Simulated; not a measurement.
Results at the PBE0-D4/def2-TZVP geometry: HOMO energy (B3LYP/def2-TZVPP) -8.08 eV; HOMO–LUMO gap (PBE/def2-TZVPP) 5.07 eV; size of the dipole moment (PBE/def2-TZVPP) 2.54 D.

Each molecule was computed in one conformer, which needn't be the lowest.

Q: Which molecule gave them?
A. `CC(=O)O[Si](F)(OC(C)=O)OC(C)=O`
B. `CC(C)(C)C[SiH3]`
C. `[SiH3][SiH](Br)Br`
D. `CN(C)[Si](O)(O)Br`

A: A. The others give `[SiH3][SiH](Br)Br`: -7.84, 5.10, 1.35; `CC(C)(C)C[SiH3]`: -8.18, 6.98, 0.99; `CN(C)[Si](O)(O)Br`: -6.57, 5.17, 0.10.

B3LYP here is the variant with VWN-RPA as its local correlation; programs differ in this.

Wall times of runs on species here: PBE0-D4/def2-TZVP vibrational analysis (2 runs), 2.9 to 3.1 min each. They ran on 3 to 4 threads of Intel Xeon Platinum 8259CL (where recorded), plus one NVIDIA H100 GPU for one of the runs. Some shared hosts and GPUs; development build.
